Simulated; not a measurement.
An input meant for C3H8Be⁻, that is BeMeEt with one electron more (charge -1, doublet).

```yaml
crystal:
  periodic: [false, false, false]
  atoms:
    - {symbol: Be, position_ang: [-0.273879, -0.384446, 0.645595]}
    - {symbol: C, position_ang: [-0.295376, -0.422638, 2.326960]}
    - {symbol: H, position_ang: [-0.738780, 0.499674, 2.764889]}
    - {symbol: H, position_ang: [0.725767, -0.515565, 2.760209]}
    - {symbol: H, position_ang: [-0.885523, -1.275886, 2.730150]}
    - {symbol: C, position_ang: [-0.250846, -0.344708, -1.043827]}
    - {symbol: C, position_ang: [0.559937, 0.788669, -1.708293]}
    - {symbol: H, position_ang: [-1.306531, -0.307331, -1.407402]}
    - {symbol: H, position_ang: [0.121710, -1.331575, -1.411748]}
    - {symbol: H, position_ang: [0.526106, 0.745506, -2.818584]}
    - {symbol: H, position_ang: [0.185193, 1.792801, -1.417082]}
    - {symbol: H, position_ang: [1.632222, 0.755499, -1.420848]}
basis:
  gaussian: {orbitals: "6-31G*"}
total_charge: -1
magnetization: {spin_polarized: true, initial_magnetization: 1}
hamiltonian: {xc: {name: wPBEh}}
accuracy: high
kpoints: {mp_grid: {grid: [2, 2, 2]}}
output: {forces: true}
```

```sh
$ dft run in.yaml --threads 4 --pin off --events-out ev --progress --plain --max-ram 3916MiB
```

Question: Predict how the program answers.

Answer: The input was rejected before any iteration. The input holds a key that doesn't belong there.
```
Error: invalid value for `basis.gaussian`: such a run doesn't read kpoints; remove what it names
```

Time and hardware: the run behind this (12 atoms in its input) lasted 0.05 s of wall time on 4 threads of Arm Neoverse V2. The host was shared with other jobs. The program was a development build.
